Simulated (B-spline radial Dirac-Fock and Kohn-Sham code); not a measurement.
# The Ru-like isoelectronic sequence (44 electrons), Z = 78 to 87

Calculated with a radial B-spline solver, using Dirac-Fock ΔSCF + Breit + QED. Binding energies in eV, tabulated ground configurations ([Kr] 4d8 throughout). Correlation energy is missing from these numbers.

| ion | 3p1/2 | 3p3/2 | 4p1/2 | outermost level | NIST ionisation energy |
| --- | --- | --- | --- | --- | --- |
| Pt³⁴⁺ | 4411.2 | 4025.2 | 1839.3 | 1520.8 (4d) | 1509 ± 5 |
| Au³⁵⁺ | 4598.3 | 4186.7 | 1928.8 | 1596.7 (4d) | 1584 ± 5 |
| Hg³⁶⁺ | ? | ? | ? | ? | ? |
| Tl³⁷⁺ | 4986.5 | 4519.6 | 2114.8 | 1753.6 (4d) | 1740 ± 4 |
| Pb³⁸⁺ | 5187.8 | 4691.0 | 2211.4 | 1834.8 (4d) | 1819 ± 4 |
| Bi³⁹⁺ | 5394.0 | 4865.7 | 2310.3 | 1917.7 (4d) | 1902 ± 4 |
| Po⁴⁰⁺ | 5605.3 | 5043.7 | 2411.7 | 2002.3 (4d) | 1986 ± 4 |
| At⁴¹⁺ | 5821.6 | 5225.0 | 2515.5 | 2088.8 (4d) | 2071 ± 4 |
| Rn⁴²⁺ | 6043.1 | 5409.7 | 2621.9 | 2177.0 (4d) | 2158 ± 4 |
| Fr⁴³⁺ | 6269.8 | 5597.7 | 2730.8 | 2267.0 (4d) | 2247 ± 4 |

Question: Fill in the row of Hg³⁶⁺.

Answer: 3p1/2 4790.0, 3p3/2 4351.5, 4p1/2 2020.7, outermost 1674.3 (4d), NIST 1661 ± 5 eV.

NIST's values are for the lowest levels; a dash marks a value that is missing or belongs to another shell. Their kind here: theoretical. Where a p, d or f shell is open in either ion the computed value averages over both j values and all terms, while the table refers to the lowest levels; that difference holds spin-orbit splitting (largest in heavy or highly charged ions), term energies where several electrons share open shells, and correlation, and it can reach 10 % or more.
